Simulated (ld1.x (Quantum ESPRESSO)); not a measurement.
## lead TM: all-electron and pseudo phase curves

lead, norm-conserving Troullier–Martins (Kleinman–Bylander form), made with ld1.x (Quantum ESPRESSO) 7.5 (PBE, scalar-relativistic). Core [Kr] 4d10 4f14 5s2, reference 5p6 5d10 6s2 6p2. Waves: 6s (bound): rc 1.75 bohr; 5p (bound): rc 1.75 bohr; 5d (bound): rc 1.35 bohr. Local part: the d channel. Core correction: Bessel-smoothed model core inside 1.30 bohr.

Occupied shells without a wave of their own: 6p. They enter only through the test configuration that unscreens the potential, and ld1.x also counts them in the model core charge.

The phase is arctan(r·u′/u) with u = r·R(r), unwrapped; energies in Ry, scanned from -8 to 5 Ry. A pole is an energy at which the radial function vanishes at the test radius. The pseudo phase is shifted by a multiple of π to meet the all-electron one at the reference energy, and phase errors are pseudo minus all-electron; the curves can meet again beyond the range given. Levels narrower than the energy grid can be missing from the lists of poles.

```json
{"channel": "s", "radius (bohr)": "1.89", "reference energy (Ry)": "-0.88", "poles, all-electron": "none", "poles, pseudo": "-5.81, 4.17", "unbroken range about the reference energy with phases within 0.05 rad": "-5.5 to 4.7", "phase error 1 Ry above the reference energy (rad)": "-0.007"}
{"channel": "p", "radius (bohr)": "1.89", "reference energy (Ry)": "-6.31", "poles, all-electron": "-6.04", "poles, pseudo": "-6.04", "unbroken range about the reference energy with phases within 0.05 rad": "below 1.0", "phase error 1 Ry above the reference energy (rad)": "+0.000"}
{"channel": "d", "radius (bohr)": "1.89", "reference energy (Ry)": "-1.56", "poles, all-electron": "-0.52", "poles, pseudo": "-0.52", "unbroken range about the reference energy with phases within 0.05 rad": "below 4.6", "phase error 1 Ry above the reference energy (rad)": "-0.000"}
```

Note: ghost state, extra bound levels that the all-electron valence spectrum of the same l lacks: s at -79.8 eV. A true bound ghost makes a file unfit for plane-wave use. ld1.x takes every shell without a wave as core, so the model core holds the 6p electrons as well and exchange and correlation see them twice. This cancels in the reference configuration, but the file is broken for other ones, and its errors say nothing about a proper core correction.

Phases in the p channel:

```json
{"E (Ry)": "-8.00", "all-electron": "1.308", "pseudo": "1.309"}
{"E (Ry)": "-7.52", "all-electron": "1.266", "pseudo": "1.266"}
{"E (Ry)": "-7.04", "all-electron": "1.155", "pseudo": "1.156"}
{"E (Ry)": "-6.56", "all-electron": "-0.006", "pseudo": "-0.006"}
{"E (Ry)": "-6.08", "all-electron": "-1.551", "pseudo": "-1.551"}
{"E (Ry)": "-5.60", "all-electron": "-1.679", "pseudo": "-1.679"}
{"E (Ry)": "-5.12", "all-electron": "-1.729", "pseudo": "-1.728"}
{"E (Ry)": "-4.64", "all-electron": "-1.760", "pseudo": "-1.760"}
{"E (Ry)": "-4.16", "all-electron": "-1.785", "pseudo": "-1.785"}
{"E (Ry)": "-3.68", "all-electron": "-1.809", "pseudo": "-1.808"}
{"E (Ry)": "-3.20", "all-electron": "-1.833", "pseudo": "-1.833"}
{"E (Ry)": "-2.72", "all-electron": "-1.860", "pseudo": "-1.859"}
{"E (Ry)": "-2.24", "all-electron": "-1.890", "pseudo": "-1.890"}
{"E (Ry)": "-1.76", "all-electron": "-1.927", "pseudo": "-1.927"}
{"E (Ry)": "-1.28", "all-electron": "-1.974", "pseudo": "-1.975"}
{"E (Ry)": "-0.80", "all-electron": "-2.035", "pseudo": "-2.038"}
{"E (Ry)": "-0.32", "all-electron": "-2.120", "pseudo": "-2.126"}
{"E (Ry)": "0.16", "all-electron": "-2.245", "pseudo": "-2.258"}
{"E (Ry)": "0.64", "all-electron": "-2.440", "pseudo": "-2.469"}
{"E (Ry)": "1.12", "all-electron": "-2.755", "pseudo": "-2.815"}
{"E (Ry)": "1.60", "all-electron": "-3.211", "pseudo": "-3.308"}
{"E (Ry)": "2.08", "all-electron": "-3.677", "pseudo": "-3.775"}
{"E (Ry)": "2.56", "all-electron": "-4.009", "pseudo": "-4.085"}
{"E (Ry)": "3.04", "all-electron": "-4.215", "pseudo": "-4.274"}
{"E (Ry)": "3.52", "all-electron": "-4.346", "pseudo": "-4.393"}
{"E (Ry)": "4.00", "all-electron": "-4.434", "pseudo": "-4.475"}
{"E (Ry)": "4.48", "all-electron": "-4.497", "pseudo": "-4.534"}
{"E (Ry)": "4.96", "all-electron": "-4.545", "pseudo": "-4.579"}
```

Time and hardware: the calculation behind this took 1.4 s on one thread (processor not recorded).
